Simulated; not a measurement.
A set of 12 reactions (group exchange), with CCSD(T)/CBS values in kJ/mol:

```csv
reaction,ΔE
`F[C@H]1C[Si@@H]1Cl` + CH₄ → `C[Si@H]1C[C@H]1F` + HCl,93.1
`[OH][SnH3]` + `C=C=C(C)F` → `C=C=[C](F)[SnH3]` + CH₃OH,107.3
`O[SiH2][Se][SiH3]` + `BCl` → `[SiH3][Se]BCl` + `O[SiH3]`,1.4
`C/C=C(\O)[SiH3]` + SiH₄ → `CC=C([SiH3])[SiH3]` + H₂O,-78.4
`[F][In]([F])[F]` + `COCC#N` → `N#[C][In]([F])[F]` + `COCF`,44.1
`[NH2][AlH][SiH2]S` + `BF` → `[NH2][AlH][BH]F` + `[SiH3]S`,47.6
`[NH2][Y]([OH])[F]` + CH₄ → `[CH3][Y]([NH2])[F]` + H₂O,202.4
`O[SiH](F)[SiH2]I` + `OC([SiH3])Cl` → `O[SiH](F)[SiH2][SiH3]` + `OC(Cl)I`,115.3
`[OH][Hf]([F])([F])[SH]` + `C#C` → `C#[C][Hf]([OH])([F])[F]` + H₂S,57.1
`[CH3][SnH]([OH])[OH]` + `CBC=S` → `CB(C)C=S` + `[OH][SnH2][OH]`,-8.7
`NC(F)(F)N[SiH3]` + `C=CCCl` → `[SiH3]/C=C\CCl` + `NC(N)(F)F`,49.9
`[SiH3][GeH2][Cl]` + `CC(=O)Br` → `CC(=O)[SiH3]` + `[Cl][GeH2][Br]`,-44.4
```

Calculated with an electronic-structure code (gas phase, PBE0-D4/def2-TZVP geometries, no zero-point term in ΔE). CCSD(T)/CBS is the MP2 limit (def2-TZVPP, def2-QZVPP) plus CCSD(T) − MP2 in def2-TZVPP, frozen cores. This one scheme is used for every species. Double bonds are as drawn, so ΔE can hold a change between cis and trans. Functionals use def2-TZVPP. B3LYP here is the variant with VWN-RPA as its local correlation; programs differ in this. def2 core potentials past Kr. For Br, Ge, Hf, I, In, Se, Sn, Y outer-core shells are correlated without core-valence functions, which leaves a few kJ/mol of doubt a bond. Scalar relativity is left out up to krypton. Each species was taken in one conformer, which may not be the lowest.

Q: Give the mean, mean absolute and largest difference (level minus CCSD(T)/CBS, kJ/mol) for: PBE0-D4, ωB97X-V, ωB97M-V, PBE, r2SCAN, B3LYP, SCS-MP2/def2-TZVPP, CCSD/def2-TZVPP, HF/def2-QZVPP, MP2/def2-QZVPP, SCS-MP2/def2-QZVPP, HF/CBS(def2), MP2/CBS(def2), CCSD/CBS(def2). (Estimate.)

A: the program gave:
| level | mean | mean absolute | largest |
| --- | --- | --- | --- |
| PBE0-D4 | 0.0 | 4.7 | 9.8 |
| ωB97X-V | 0.5 | 3.5 | 15.5 |
| ωB97M-V | 0.2 | 3.6 | 10.3 |
| PBE | 0.4 | 7.8 | -22.9 |
| r2SCAN | 2.6 | 5.7 | 16.4 |
| B3LYP | 1.4 | 5.9 | 24.3 |
| SCS-MP2/def2-TZVPP | -0.2 | 3.3 | 7.4 |
| CCSD/def2-TZVPP | -2.3 | 3.8 | -10.8 |
| HF/def2-QZVPP | 1.2 | 11.7 | -24.8 |
| MP2/def2-QZVPP | 1.9 | 3.3 | -6.6 |
| SCS-MP2/def2-QZVPP | 1.2 | 2.7 | 7.6 |
| HF/CBS(def2) | 1.2 | 11.8 | -24.9 |
| MP2/CBS(def2) | 2.8 | 4.2 | -8.8 |
| CCSD/CBS(def2) | 0.0 | 1.9 | -5.0 |

The largest T1 diagnostic in the set is 0.019, for `CBC=S` (customary mark 0.02).

CCSD(T)/CBS is a level of theory with its own doubt, and the functionals carry their triple-zeta basis error, so these figures describe this set and don't rank the functionals.

Wall-clock times of runs on species here (2 to 15 atoms): PBE0-D4/def2-TZVPP single point (46 runs), 0.2 to 9.6 s each on 2 to 4 threads; wB97X-V/def2-TZVPP single point (46 runs), 0.45 to 19 s each on 2 to 4 threads; CCSD(T)/def2-QZVPP single point (12 runs), 0.95 s to 1.9 min each on 2 to 4 threads, plus one NVIDIA H100 GPU for 2 of the runs; MP2/def2-QZVPP single point (34 runs), 4.3 to 61 s each on 2 to 4 threads; PBE0-D4/def2-TZVP relaxation (45 runs), 0.6 s to 3.9 min each on 2 to 4 threads; PBE0-D4/def2-TZVP vibrational analysis (37 runs), 0.8 s to 6.1 min each on 2 to 4 threads. They ran on various AMD EPYC, Arm Neoverse and Intel Xeon processors (where recorded). Some hosts and some GPUs were shared, so the times are rough. The program was a development build.
